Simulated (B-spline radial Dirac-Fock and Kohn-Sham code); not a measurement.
# Md⁷⁰⁺: eigenvalues, ΔSCF and the reference

System: mendelevium as Md⁷⁰⁺, configuration [Ar] 3d10 4s2 4p1.

The density-functional columns are spherical, spin-unpolarised Dirac-Kohn-Sham results without Breit or QED terms: −ε is minus the orbital energy of the initial state and ΔSCF the difference of two total energies. The reference in the last column comes from Dirac-Fock (average of configuration) total-energy differences with a finite nucleus, the Breit interaction including its frequency dependence, and self-energy and vacuum-polarisation corrections. All numbers are from a radial finite-basis atomic code, in eV; a selection of levels is shown. For the 1s level of heavy atoms much of the gap between ΔSCF and the reference is the Breit and QED part, -1026.5 eV here; for other levels the error of the functional can be larger.

| level | LDA −ε | LDA ΔSCF | Dirac-Fock |
| --- | --- | --- | --- |
| K | 150429.5 | 151385.0 | 150348.1 |
| L1 | 32902.2 | 33125.5 | 33122.6 |
| L2 | 32063.2 | 32347.0 | 32184.4 |
| L3 | 25881.4 | 26098.0 | 26071.5 |
| M1 | 11762.9 | 11854.1 | 11910.6 |
| M2 | 11384.1 | 11481.9 | 11495.0 |
| M3 | 9861.7 | 9946.3 | 9975.7 |
| M4 | 9288.0 | 9386.5 | 9373.4 |
| M5 | 8991.6 | 9086.0 | 9082.0 |
| N1 | 5828.1 | 5874.3 | 5849.7 |
| N2,3 | 5297.3 | 5341.3 | 5328.6 |

Values without a named source are computed, but for edge energies of neutral atoms, which are taken from tables.
